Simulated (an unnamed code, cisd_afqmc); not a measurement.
Reaction: GeHCl3 (trichlorogermane, SMILES [Cl][GeH]([Cl])[Cl]) → GeCl3 (SMILES [Cl][Ge]([Cl])[Cl], doublet) + H (doublet) (the Ge-H bond breaks)
Each species at its own B3LYP-D3(BJ)/def2-TZVP minimum (unnamed code).

Total energies in hartree (unnamed code, AFQMC by cisd_afqmc). Open shells are spin-unrestricted; no spin-orbit coupling. Correlated methods leave the cores frozen (noble-gas shells, and filled d and f shells in the p block). No relativity. AFQMC is phaseless with a CISD trial state; ± is one standard error, without the phaseless bias. Outlying blocks are dropped, and bars are widened where a walk drifts. Over all cases where full CI ran beside it in this data, AFQMC minus full CI had a median of +0.1 mEh and passed +0.4 mEh in a tenth of the cases. For partners of very few electrons the exact lower level stands in for a higher one.

```tsv
species	HF/def2-TZVPP	CCSD(T)/def2-TZVPP	HF/def2-QZVPP	CCSD(T)/def2-QZVPP	AFQMC/CISD/def2-TZVPP
1: GeHCl3 (trichlorogermane, SMILES [Cl][GeH]([Cl])[Cl])	-3454.62626	-3455.38625	-3454.70633	-3455.53487	-3455.38912 ± 0.00046
2: GeCl3 (SMILES [Cl][Ge]([Cl])[Cl], doublet)	-3454.01787	-3454.75074	-3454.09790	-3454.89815	-3454.75413 ± 0.00031
3: H (doublet)	-0.49981	-0.49981	-0.49998	-0.49998	-0.49981
```

### Question
Work out the bond dissociation energy (enthalpy at 298 K, B3LYP-D3(BJ) rigid-rotor harmonic-oscillator terms) in kJ/mol: take Hartree-Fock from def2-QZVPP, extrapolate the CCSD(T) correlation energy as X^-3 (X = 3, 4), and add AFQMC/CISD - CCSD(T) in def2-TZVPP. The further terms named in the bracket sum to -0.00621 hartree. 1 hartree = 2625.5 kJ/mol.

### Answer

Species 1: correlation (64·(-0.82854) - 27·(-0.75999))/37 = -0.87856; step -0.00287; E1 = -3454.70633 + (-0.87856) + (-0.00287) = -3455.58776
Species 2: correlation (64·(-0.80025) - 27·(-0.73287))/37 = -0.84942; step -0.00339; E2 = -3454.09790 + (-0.84942) + (-0.00339) = -3454.95071
Species 3: correlation (64·(0.00000) - 27·(0.00000))/37 = 0.00000; step +0.00000; E3 = -0.49998 + (0.00000) + (+0.00000) = -0.49998
-1·E1 +1·E2 +1·E3 -0.00621 = 0.13086 hartree = 343.6 ± 1.5 kJ/mol. The bar is the root of the summed squares.
